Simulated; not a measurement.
Reactions of `[SiH3]CS`.

Isolated molecules relaxed with PBE0-D4/def2-TZVP; ΔE leaves out vibrations. CCSD(T)/CBS adds triple-zeta CCSD(T) − MP2 to the extrapolated MP2 energy (def2 sets, frozen cores). This one scheme is used for every species. Double bonds are as drawn, so ΔE can hold a change between cis and trans. No spin–orbit coupling; open shells (•) take unrestricted orbitals. For Ga, Ge outer-core shells are correlated without core-valence functions, which leaves a few kJ/mol of doubt a bond. Scalar relativity is left out up to krypton. Each species was taken in one conformer, which may not be the lowest.

**Question.** Order these by ΔE at CCSD(T)/CBS, lowest first. (Estimate.)
A. `[SiH3]CS` + `B[CH](F)[GeH3]` → `F[CH]([SiH3])[GeH3]` + `BCS`
B. `[SiH3]CS` → `[CH2][SiH3]`• + `[SH]`•
C. `[SiH3]CS` + `C/C=C/O` → `C/C=C(\O)[SiH3]` + CH₃SH
D. `[SiH3]CS` + `[OH][Ga]([OH])[OH]` → `[OH][Ga]([OH])[O][SiH3]` + CH₃SH
E. `[SiH3]CS` + `FCS` → `FCSC[SiH3]` + H₂S
F. `[SiH3]CS` → `[CH2]` (triplet) + `[SiH3]S`
G. `[SiH3]CS` → CH₃SH + `[SiH2]`
H. `[SiH3]CS` + NH₃ → `NC[SiH3]` + H₂S

**Answer.** D (-103.3 kJ/mol), E (-11.6 kJ/mol), C (+1.7 kJ/mol), A (+30.7 kJ/mol), H (+40.2 kJ/mol), G (+231.4 kJ/mol), B (+320.7 kJ/mol), F (+363.0 kJ/mol).

Largest T1 diagnostic: 0.014, for `[OH][Ga]([OH])[OH]`.

Wall times of runs on species here (2 to 13 atoms): PBE0-D4/def2-TZVP relaxation (19 runs), 0.6 to 80 s each on 2 to 4 threads, plus one NVIDIA H100 GPU for one of the runs; PBE0-D4/def2-TZVP vibrational analysis (14 runs), 0.9 to 99 s each on 2 to 4 threads. They ran on various AMD EPYC, Arm Neoverse and Intel Xeon processors (where recorded). Some hosts and some GPUs were shared with other jobs. The program was a development build.
